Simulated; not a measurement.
The numbers below are computed, except where a source is named.
Excited configurations of Md: one electron is placed in a higher orbital outside [Rn] 5f13 7s1. The ground configuration is [Rn] 5f13 7s2. Code: a radial shooting solver on a logarithmic mesh with Libxc functionals. Model: scalar-relativistic Kohn-Sham, PBE, spin-polarised, spherical densities, finite nucleus; open shells are filled with parallel spins first (spin-orbit coupling, left out, can overturn this in heavy ions); Fermi nuclear charge, rms radius 5.89 fm (estimated from 0.836 A^(1/3) + 0.57 fm). Excitation = E - E(ground); binding = E(ion) - E, where the ion is the core of charge +1; n* = 1/sqrt(2 binding) in atomic units, and the quantum defect is n - n*.

| outer orbital | excitation (eV) | binding (eV) | n* | quantum defect |
|---|---|---|---|---|
| 6d | 3.157 | 3.423 | 1.994 | 4.006 |
| 6f | 5.603 | 0.977 | 3.732 | 2.268 |
| 7p | 2.973 | 3.607 | 1.942 | 5.058 |
| 7d | 5.078 | 1.502 | 3.010 | 3.990 |
| 7f | 5.889 | 0.691 | 4.436 | 2.564 |

The Delta-SCF ionisation energy is 6.580 eV (NIST Atomic Spectra Database: 6.6 eV, semi-empirical). Self-interaction in the functional shifts the binding energies and quantum defects, so they are the method's values and not measured ones. Open shells are spherical and high-spin; term and fine-structure splittings are not resolved. Spin-orbit splitting is averaged out at the scalar-relativistic level.

Run times: 7 timed runs behind this needed 0.39 to 0.68 s of wall time each (median 0.44 s), on one thread (processor not recorded).
